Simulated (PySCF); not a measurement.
C6H18OSi2, SMILES C[Si](C)(C)O[Si](C)(C)C.

Geometry optimised at B3LYP-D3(BJ)/def2-SVP. The values are those of a single conformer.

Computed with HF/def2-SVP run with PySCF.

Symmetry labels are those of the subgroup C2 that the program uses (full group C2).

Task: List the valence orbital energies around the gap with their symmetry. (An estimate is asked for; the answer gives what the named calculation found.)

Result: 
| orbital | symmetry | energy (eV) |
|---|---|---|
| HOMO−7 | B | -14.31 |
| HOMO−6 | B | -13.94 |
| HOMO−5 | A | -13.88 |
| HOMO−4 | B | -13.85 |
| HOMO−3 | A | -11.73 |
| HOMO−2 | B | -11.71 |
| HOMO−1 | A | -11.18 |
| HOMO | B | -11.07 |
| LUMO | A | 3.99 |
| LUMO+1 | B | 4.93 |
| LUMO+2 | A | 5.40 |
| LUMO+3 | B | 5.43 |
